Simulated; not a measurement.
The same path of C2H7AlClN + H2 (14 atoms, charge 0, multiplicity 1) was run twice with different band settings. Lost on the way: H6–H7. Made: Al1–H7, N2–H6.

The calculation used RKS PBE-D4/6-31G* in the program.

Relaxed end points:

```xyz
14
Properties=species:S:1:pos:R:3
Al -0.827 0.599 -0.793
N -0.593 0.239 0.944
C 0.041 -0.926 1.553
C -0.208 -0.546 -2.253
Cl -1.852 2.431 -1.179
H 1.651 1.573 1.205
H 2.331 1.814 1.425
H -0.945 0.899 1.641
H -0.655 -1.492 2.203
H 0.386 -1.617 0.765
H 0.927 -0.653 2.160
H -1.060 -0.930 -2.842
H 0.436 0.021 -2.946
H 0.367 -1.413 -1.884
```

```xyz
14
Properties=species:S:1:pos:R:3
Al 0.351 1.000 -0.766
N -0.331 0.420 1.096
C 0.272 -0.833 1.622
C -0.199 -0.469 -1.966
Cl -0.871 2.809 -0.874
H -0.143 1.206 1.734
H 1.900 1.280 -0.416
H -1.357 0.339 1.053
H 0.029 -1.654 0.932
H 1.366 -0.707 1.644
H -0.091 -1.081 2.633
H -1.280 -0.692 -1.904
H 0.004 -0.208 -3.021
H 0.350 -1.409 -1.766
```

Common settings: spring 5.0 eV/Å²; optimiser quadratic models (default); start path through a guess of the saddle point; force threshold 0.05 eV/Å; iteration limit 60; end points relaxed.

| run | movable images | climbing image |
| --- | --- | --- |
| 1 | 9 | yes |
| 2 | 4 | no |

(1) What does each run give, and how far can it be trusted?

Answers

(1) Run 1: converged after 15 iterations, highest image 0.689 eV above the first end. A vibrational analysis at the climbing image gives one clearly imaginary mode, 1020i cm⁻¹: a first-order saddle point.
Run 2: converged after 56 iterations, highest image 0.092 eV above the first end. No image climbed, so the highest image needn't sit at the top of the path. A band with more images between the same ends climbed to 0.69 eV, so this one has probably stepped over the top.
The orbitals stay closed-shell, which can raise the energy where a bond breaks towards radicals; this wasn't checked here.

Wall time of the runs: PBE-D4/6-31G* relaxation (2 runs, 14 atoms), 22 to 25 s each; PBE-D4/6-31G* vibrational analysis, 48 s; PBE-D4/6-31G* path search (2 runs, 14 atoms), 2 to 3.3 min each. They ran on 2 threads of AMD EPYC 9R45 (Zen 5). Launch command: `dft run input.yaml --threads 2 --pin off --max-ram 3072MiB --backend cpu --events-out ev --progress --plain --runs-dir out`. This isn't a like-for-like benchmark. The hosts were shared, so the times are rough. The program was a development build.
